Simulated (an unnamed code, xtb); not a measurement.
C4H6O4: which of two isomers lies lower

Structure X is `CO[C@@H]1COC(=O)O1`, a singlet and structure Y is `CC(=O)OCC(=O)O`, a singlet. Both are isolated molecules in the gas phase, relaxed with PBE0-D3(BJ)/def2-SVP; the shapes shown needn't be the lowest conformers.

X (Å):

```yaml
atoms:
  - { symbol: C, position_ang: [-0.0107, -0.6505, 0.9318] }
  - { symbol: C, position_ang: [1.5878, -1.3187, 2.4997] }
  - { symbol: C, position_ang: [2.5396, -0.7781, 3.5617] }
  - { symbol: C, position_ang: [3.7328, -1.4441, 1.7562] }
  - { symbol: O, position_ang: [0.8919, -0.2757, 1.9452] }
  - { symbol: O, position_ang: [3.7860, -0.7387, 2.9002] }
  - { symbol: O, position_ang: [4.6449, -1.6391, 1.0268] }
  - { symbol: O, position_ang: [2.4747, -1.9151, 1.5706] }
  - { symbol: H, position_ang: [0.5133, -1.0918, 0.0688] }
  - { symbol: H, position_ang: [-0.7527, -1.3792, 1.3082] }
  - { symbol: H, position_ang: [-0.5344, 0.2586, 0.6115] }
  - { symbol: H, position_ang: [0.9092, -2.1171, 2.8520] }
  - { symbol: H, position_ang: [2.2451, 0.2340, 3.8669] }
  - { symbol: H, position_ang: [2.6056, -1.4366, 4.4413] }
```

Y (Å):

```xyz
14

C    -2.1543   -0.4989   -2.9568
C    -1.5799   -0.9119   -1.6385
C    -0.8807   -0.1342    0.4405
C     0.6046   -0.4206    0.3820
O    -1.2328   -2.0186   -1.3278
O    -1.4742    0.1431   -0.8040
O     1.2202   -0.8488    1.3184
O     1.1533   -0.1071   -0.7926
H    -1.4180    0.1277   -3.4826
H    -3.0572    0.1098   -2.8102
H    -2.3777   -1.3877   -3.5568
H    -1.0277    0.7598    1.0631
H    -1.3531   -0.9946    0.9367
H     2.0914   -0.3453   -0.7296
```

Which of the two would you expect CCSD(T)/def2-SVP + ΔMP2/def2-TZVPP electronic energies to favour?

Structure Y; the calculation gives E(Y) − E(X) = −74.7 kJ/mol.

How the difference moves with the method:

| level | geometry | E(Y) − E(X) (kJ/mol) | departure from the last row (kJ/mol) | job, with rough time for the two |
| --- | --- | --- | --- | --- |
| GFN2-xTB | GFN2-xTB | +39.6 | +114.3 | optimisation |
| HF/STO-3G | GFN2-xTB | +123.9 | +198.6 | single point, 0.4 s |
| r2SCAN-D4/def2-SVP | GFN2-xTB | −76.8 | −2.1 | single point, 4 s |
| PBE0-D3(BJ)/def2-SVP | PBE0-D3(BJ)/def2-SVP | −67.0 | +7.6 | optimisation, 53 s |
| HF/def2-SVP | PBE0-D3(BJ)/def2-SVP | −77.5 | −2.9 | part of the CCSD(T) run |
| MP2/def2-SVP | PBE0-D3(BJ)/def2-SVP | −91.8 | −17.2 | part of the CCSD(T) run |
| CCSD(T)/def2-SVP | PBE0-D3(BJ)/def2-SVP | −86.1 | −11.5 | single point |
| CCSD(T)/def2-SVP + ΔMP2/def2-TZVPP | PBE0-D3(BJ)/def2-SVP | −74.7 |  | single point, 1.8 min |

As drawn, Y has 1 C–C, 1 C=O, 1 O–H in place of 3 C–O, 1 C–H. Structure X has a 5-membered ring, Y no ring.

GFN2-xTB, HF/STO-3G put the two in the other order. The largest departure from CCSD(T)/def2-SVP + ΔMP2/def2-TZVPP is that of HF/STO-3G, 198.6 kJ/mol. The last row adds to CCSD(T) the change of the MP2 difference between the two basis sets, here +11.5 kJ/mol.

With thermal terms from frequencies at re-optimised GFN2-xTB minima (ideal gas, soft modes damped towards free rotors, one conformer each, 298.15 K, 1 atm): on the last row, ΔE + ΔZPE = −81.3, ΔH = −77.7, ΔG = −86.5 kJ/mol.

The correlated steps freeze 8 core orbitals. Mirror images aren't counted in ΔG. Run with the unnamed code, xtb 6.7.1; the last row on 4 threads of Arm Neoverse V1 on a shared host.
